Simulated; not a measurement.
C₁₂H₂₂N₂O₄V⁻, that is V(en)(acac)2 with one electron more. Total charge -1; triplet. Geometry PBE-D4/def2-SVP, that of the neutral quartet; atoms count from 1.

```xyz
41

V     0.0574    0.0778   -0.0403
N     2.1840    0.6277   -0.2482
C     2.2698    1.7011   -1.2542
C     1.1311    2.6985   -1.0304
N    -0.1599    1.9929   -1.1149
H     2.5484    0.9256    0.6677
H     2.7091   -0.2070   -0.5374
H     3.2471    2.2358   -1.2521
H     2.1505    1.2244   -2.2494
H     1.2058    3.1176   -0.0054
H     1.2232    3.5453   -1.7482
H    -0.4354    1.8054   -2.0892
H    -0.9164    2.5305   -0.6737
O     0.5871   -1.5561    0.9511
C     0.8830   -1.6174    2.2063
C     1.2849   -2.9873    2.7079
C     0.8534   -0.5223    3.1065
C     0.4424    0.7965    2.7950
C     0.4059    1.8521    3.8792
O     0.0588    1.1865    1.6228
H     1.6462   -2.9749    3.7540
H     0.4172   -3.6793    2.6409
H     2.0728   -3.4121    2.0506
H     1.1408   -0.7239    4.1485
H     0.8547    1.5062    4.8303
H    -0.6471    2.1522    4.0754
H     0.9342    2.7686    3.5390
O     0.2593   -0.7706   -1.8383
C    -0.7054   -1.1374   -2.6179
C    -0.2840   -1.7023   -3.9575
C    -2.0791   -1.0643   -2.2825
C    -2.6094   -0.6112   -1.0482
C    -4.1039   -0.6547   -0.8150
O    -1.9125   -0.1507   -0.0640
H    -1.1407   -1.8888   -4.6335
H     0.4302   -1.0122   -4.4560
H     0.2602   -2.6606   -3.8062
H    -2.7975   -1.4244   -3.0331
H    -4.6732   -0.9470   -1.7176
H    -4.4585    0.3361   -0.4611
H    -4.3341   -1.3759   -0.0013
```

Single mean-field runs in def2-TZVP are fitted with def2-universal-jkfit. The charge -1 triplet is spin-contaminated (final ⟨S²⟩ up to 2.79, 2.00 for a pure state). The highest occupied level of the charge -1 triplet lies above zero (up to 1.60 eV). By energy differences it is unbound by 0.37 eV (vertical, against the charge 0 quartet, at PBE0-D4/def2-TZVP) and held by the finite basis.

Q: Estimate the Mulliken populations of the heavy atoms from the PBE0/def2-TZVP orbitals of the program.

A: 
```json
{"atom": "V1", "charge (e)": "0.66", "spin (α − β)": "2.61", "d electrons": "3.58"}
{"atom": "N2", "charge (e)": "-0.43", "spin (α − β)": "-0.03", "d electrons": "–"}
{"atom": "C3", "charge (e)": "-0.11", "spin (α − β)": "0.00", "d electrons": "–"}
{"atom": "C4", "charge (e)": "-0.13", "spin (α − β)": "0.01", "d electrons": "–"}
{"atom": "N5", "charge (e)": "-0.42", "spin (α − β)": "-0.04", "d electrons": "–"}
{"atom": "O14", "charge (e)": "-0.45", "spin (α − β)": "-0.01", "d electrons": "–"}
{"atom": "C15", "charge (e)": "0.39", "spin (α − β)": "0.21", "d electrons": "–"}
{"atom": "C16", "charge (e)": "-0.39", "spin (α − β)": "-0.02", "d electrons": "–"}
{"atom": "C17", "charge (e)": "-0.49", "spin (α − β)": "-0.08", "d electrons": "–"}
{"atom": "C18", "charge (e)": "0.36", "spin (α − β)": "0.22", "d electrons": "–"}
{"atom": "C19", "charge (e)": "-0.40", "spin (α − β)": "-0.02", "d electrons": "–"}
{"atom": "O20", "charge (e)": "-0.49", "spin (α − β)": "-0.03", "d electrons": "–"}
{"atom": "O28", "charge (e)": "-0.54", "spin (α − β)": "-0.13", "d electrons": "–"}
{"atom": "C29", "charge (e)": "0.33", "spin (α − β)": "-0.40", "d electrons": "–"}
{"atom": "C30", "charge (e)": "-0.40", "spin (α − β)": "0.04", "d electrons": "–"}
{"atom": "C31", "charge (e)": "-0.48", "spin (α − β)": "0.22", "d electrons": "–"}
{"atom": "C32", "charge (e)": "0.36", "spin (α − β)": "-0.41", "d electrons": "–"}
{"atom": "C33", "charge (e)": "-0.39", "spin (α − β)": "0.04", "d electrons": "–"}
{"atom": "O34", "charge (e)": "-0.51", "spin (α − β)": "-0.11", "d electrons": "–"}
```
Mulliken values depend strongly on the basis.

Q: Where does the spin sit?

A: Summed by element: V 2.61, N -0.08, C -0.19, H -0.05, O -0.29, of 2 unpaired in all. Largest on single atoms: V1 2.61, C32 -0.41, C29 -0.40.

Q: And the Mayer bond orders between heavy atoms (over 0.3)?

A: V1–O14 0.62 (1.98 Å); V1–O20 0.54 (2.00 Å); V1–O28 0.55 (2.00 Å); V1–O34 0.67 (1.98 Å); N2–C3 1.01 (1.47 Å); C3–C4 1.02 (1.53 Å); C4–N5 1.02 (1.47 Å); O14–C15 1.31 (1.29 Å); C15–C16 0.98 (1.51 Å); C15–C17 1.36 (1.42 Å); C17–C18 1.38 (1.42 Å); C18–C19 0.97 (1.51 Å); C18–O20 1.33 (1.29 Å); O28–C29 1.24 (1.29 Å); C29–C30 1.00 (1.51 Å); C29–C31 1.38 (1.42 Å); C31–C32 1.38 (1.42 Å); C32–C33 1.00 (1.51 Å); C32–O34 1.19 (1.29 Å).
